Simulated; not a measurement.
```yaml
crystal:
  periodic: [false, false, false]
  atoms:
    - {symbol: Ti, position_ang: [-0.176439, 0.735442, -0.846816]}
    - {symbol: O, position_ang: [0.571031, 0.183420, 0.774654]}
    - {symbol: C, position_ang: [0.674491, -0.861791, 1.697666]}
    - {symbol: C, position_ang: [2.094250, -0.841684, 2.292055]}
    - {symbol: C, position_ang: [-0.362268, -0.490868, 2.828417]}
    - {symbol: C, position_ang: [0.299155, -2.203149, 1.059566]}
    - {symbol: H, position_ang: [2.183649, -1.616153, 3.077980]}
    - {symbol: H, position_ang: [2.832833, -1.053620, 1.493765]}
    - {symbol: H, position_ang: [2.325560, 0.146217, 2.733673]}
    - {symbol: H, position_ang: [-0.116404, 0.495177, 3.263320]}
    - {symbol: H, position_ang: [-0.286615, -1.275212, 3.606978]}
    - {symbol: H, position_ang: [-1.385503, -0.475254, 2.408147]}
    - {symbol: H, position_ang: [1.011985, -2.442859, 0.244178]}
    - {symbol: H, position_ang: [-0.723668, -2.171128, 0.635034]}
    - {symbol: H, position_ang: [0.343344, -3.016325, 1.809045]}
    - {symbol: O, position_ang: [1.191985, 0.544579, -2.018642]}
    - {symbol: C, position_ang: [1.861904, -0.018459, -3.100207]}
    - {symbol: H, position_ang: [1.353177, -0.929041, -3.483693]}
    - {symbol: H, position_ang: [2.907760, -0.266617, -2.799238]}
    - {symbol: H, position_ang: [1.950017, 0.737405, -3.916944]}
    - {symbol: O, position_ang: [-0.654331, 2.435299, -0.689715]}
    - {symbol: C, position_ang: [-0.993176, 3.791201, -0.714619]}
    - {symbol: H, position_ang: [-0.785806, 4.246722, 0.279755]}
    - {symbol: H, position_ang: [-2.067208, 3.924559, -0.961922]}
    - {symbol: H, position_ang: [-0.369540, 4.325839, -1.466068]}
    - {symbol: O, position_ang: [-1.519528, -0.307180, -1.280107]}
    - {symbol: C, position_ang: [-2.785662, -0.794986, -1.655591]}
    - {symbol: H, position_ang: [-3.069657, -1.642105, -0.995101]}
    - {symbol: H, position_ang: [-2.751917, -1.162382, -2.703042]}
    - {symbol: H, position_ang: [-3.553438, 0.002933, -1.572556]}
basis:
  gaussian: {orbitals: def2-TZVP, initial_orbitals: start.molden}
total_charge: 1
magnetization: {spin_polarized: true, initial_magnetization: 1}
hamiltonian: {xc: pbe0, dispersion: d4}
scf: {omitted_lower_state_checks: [starts]}
output: {orbitals: {seedname: orbitals}}
```

The file start.molden holds the orbitals of an earlier run on this structure, at another level or in another basis.

```sh
$ dft run in.yaml --threads 4 --pin off --events-out ev --progress --plain --max-ram 6963MiB
```

Problem. Does this run fit into the memory that it is given?

Solution. No. It has 494 basis functions, and the program plans for 8 GiB where 7 GiB are given.

Timing: the PBE0-D4/def2-TZVP single point behind this (30 atoms in its input) lasted 10 s of wall time on 4 threads of Arm Neoverse V2. The host was shared, and the program was a development build.
